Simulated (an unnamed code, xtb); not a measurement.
## Relative energy of two isomers of CH7GeSi−

Structure a: `[CH3][GeH2][SiH2-]`, a singlet. Structure b: `[CH3][GeH-][SiH3]`, a singlet. Both are isolated ions in the gas phase, relaxed with PBE0-D3(BJ)/def2-SVPD; the shapes shown needn't be the lowest conformers.

a (Å):

| atom | x (Å) | y (Å) | z (Å) |
| --- | --- | --- | --- |
| C | 0.1059 | -1.0374 | 0.8704 |
| Ge | 1.2526 | 0.5215 | 0.3856 |
| Si | 0.3311 | 1.7919 | -1.4523 |
| H | 0.4911 | -1.5854 | 1.7441 |
| H | -0.9152 | -0.6921 | 1.0926 |
| H | 0.0459 | -1.7349 | 0.0208 |
| H | 2.6887 | -0.1239 | 0.3128 |
| H | 1.3438 | 1.3217 | 1.7356 |
| H | 0.8056 | 0.7490 | -2.4897 |
| H | 1.5903 | 2.6739 | -1.5939 |

b (Å):

```xyz
10

C     0.4865   -1.3228    0.8014
Ge    1.7788    0.2516    1.0915
Si    0.7029    1.7046   -0.5482
H    -0.4903   -1.0949    1.2594
H     0.3158   -1.5775   -0.2570
H     0.8851   -2.2175    1.3082
H     2.8532   -0.2151   -0.0131
H    -0.5877    2.3383   -0.0584
H     0.2729    1.1372   -1.8939
H     1.5225    2.9169   -0.9475
```

Task: Which of the two would you expect CCSD(T)/def2-SVPD + ΔMP2/def2-TZVPPD electronic energies to favour?

Result: Structure b; the calculation gives E(b) − E(a) = −16.0 kJ/mol.

The same difference at several levels:

| level | geometry | E(b) − E(a) (kJ/mol) | departure from the last row (kJ/mol) | job, with rough time for the two |
| --- | --- | --- | --- | --- |
| GFN2-xTB | GFN2-xTB | −89.1 | −73.1 | optimisation |
| HF/STO-3G | GFN2-xTB | −81.1 | −65.1 | single point, 0.37 s |
| r2SCAN-D4/def2-SVPD | GFN2-xTB | −41.1 | −25.1 | single point, 5.5 s |
| PBE0-D3(BJ)/def2-SVPD | PBE0-D3(BJ)/def2-SVPD | −18.1 | −2.1 | optimisation, 79 s |
| HF/def2-SVPD | PBE0-D3(BJ)/def2-SVPD | −19.6 | −3.6 | part of the CCSD(T) run |
| MP2/def2-SVPD | PBE0-D3(BJ)/def2-SVPD | −18.5 | −2.5 | part of the CCSD(T) run |
| CCSD(T)/def2-SVPD | PBE0-D3(BJ)/def2-SVPD | −16.9 | −0.9 | single point |
| CCSD(T)/def2-SVPD + ΔMP2/def2-TZVPPD | PBE0-D3(BJ)/def2-SVPD | −16.0 |  | single point, 61 s |

As drawn, b has 1 Si–H in place of 1 Ge–H.

The levels shown agree on the order. The largest departure from CCSD(T)/def2-SVPD + ΔMP2/def2-TZVPPD is that of GFN2-xTB, 73.1 kJ/mol. The last row adds to CCSD(T) the change of the MP2 difference between the two basis sets, here +0.9 kJ/mol.

With harmonic frequencies from PBE0-D3(BJ)/def2-SVPD (ideal gas, rigid rotor, one conformer each, 400 K, 1 atm): on the last row, ΔE + ΔZPE = −15.0, ΔH = −15.0, ΔG = −15.4 kJ/mol.

The correlated steps freeze 15 core orbitals; the filled d shell of Ge is correlated, in a basis made for valence electrons. Codes used: unnamed code, xtb 6.7.1; the last row on 2 threads of Arm Neoverse V1 on a shared host.
